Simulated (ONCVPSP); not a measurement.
# Cu (Z = 29): ONCV pseudisation with LDA (Perdew-Zunger), scalar-relativistic reference atom.

* Element: copper (Cu)
* Generator: ONCVPSP 4.0.1
* Type: optimised norm-conserving Vanderbilt (ONCV)
* Functional: LDA (Perdew-Zunger)
* Relativity: scalar-relativistic
* Frozen core: [Ne]
* Valence charge: 19
* Reference configuration: 3s2 3p6 3d10 4s1
* Partial waves: 3s+4s: rc 1.15 bohr, ncon 3, nbas 8, qcut 12.2 1/bohr, 2 projectors; 3p: rc 1.10 bohr, ncon 4, nbas 8, qcut 10.5 1/bohr, 1 projector; 3d: rc 0.95 bohr, ncon 5, nbas 10, qcut 19.1 1/bohr, 2 projectors, debl 1.9 Ha; f scattering state at 0.45 Ha: rc 0.95 bohr, ncon 4, nbas 7, qcut 13 1/bohr, 1 projector
* Local potential: polynomial inside 0.60 bohr (lpopt 3, dvloc0 2 Ha)
* Core correction: Teter function fitted to the true core (icmod 2), fcfact 0.5

What the tests gave:

```
Cutoffs needed             : 128 Ha and 148 Ha (the cutoffs (Ha) at which the residual kinetic energy of the hardest occupied pseudo-wave falls to 1 and 0.1 mHa per electron)
Ghost test                 : no bound ghost flagged; no localised positive-energy state flagged
Configuration tests        : 2 of 4 tests not solved or not reliable
rms error of d²Exc/dni dnj : 2.44 mHa without and 1.01 mHa with the model core
```

Generation and tests took about 4.3 s on one core of a shared server CPU.
